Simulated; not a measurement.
Results of a calculation; reference values are marked as such.
Species: the aluminium ion Al+. Configuration: [Ne] 3s2.

Level of theory: scalar-relativistic Kohn-Sham, r2SCAN, spin-polarised, spherical densities, finite nucleus; meta-GGA in the generalised Kohn-Sham scheme; Fermi nuclear charge, rms radius 3.061 fm (a radial shooting solver on a logarithmic mesh with Libxc functionals).

Energy parts (hartree):
part                      energy
total                 -242.57458
kinetic                243.04252
electron-nucleus      -576.52200
Hartree                109.26355
exchange-correlation   -18.35864

Orbitals (lengths in bohr, moments of r in powers of bohr):
orbital,occ.,eigenvalue (hartree),<r>,<r^4>
1s,2,-56.22404,0.1202,0.0009858
2s,2,-4.41397,0.6231,0.4052
2p,6,-2.93303,0.6015,0.4825
3s,2,-0.54985,2.394,70.42
3p,0,-0.32570,2.839,144.0

The highest occupied level is 3s at -14.962 eV. The density falls to 0.001 e/bohr^3 at r = 3.91 bohr. The electron density at the nucleus is 1504 e/bohr^3 (large components only).

Timing: the calculation behind this needed 0.09 s (wall time) on one thread (processor not recorded).
